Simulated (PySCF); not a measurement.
Here is a job for PySCF.
```python
from pyscf import gto, scf, mcscf
import numpy

mol = gto.Mole()
mol.atom = '''
    Sb   -0.00000000   -0.00000000   -1.26715205
    Sb    0.00000000    0.00000000    1.26715205
'''
mol.basis = 'def2-svp'
mol.ecp = {'Sb': 'def2-svp'}
mol.verbose = 4
mol.build()

mf = scf.RHF(mol)
mf.kernel()
mc = mcscf.CASSCF(mf, 4, 2)
mc.fix_spin_(ss=0.0)
mc.kernel()
occ = numpy.linalg.eigvalsh(mc.fcisolver.make_rdm1(mc.ci, mc.ncas, mc.nelecas))[::-1]
ss = mc.fcisolver.spin_square(mc.ci, mc.ncas, mc.nelecas)[0]
print('natural occupations', occ.round(4), ' <S^2>', round(ss, 4))
```

Q: What is the computed number of basis functions (CASSCF(2,4)/def2-SVP)?

A: 52

Q: Estimate the natural occupations of the active orbitals that CASSCF(2,4)/def2-SVP returns for this input.

A: 1.82, 0.18, 0.00, 0.00. Two active electrons cover only one of the two degenerate π bonding orbitals of Sb2, so this solution breaks the axial symmetry and leaves the other π bond uncorrelated.

Q: What nuclear repulsion energy does CASSCF(2,4)/def2-SVP give?

A: 110.4582 Eh
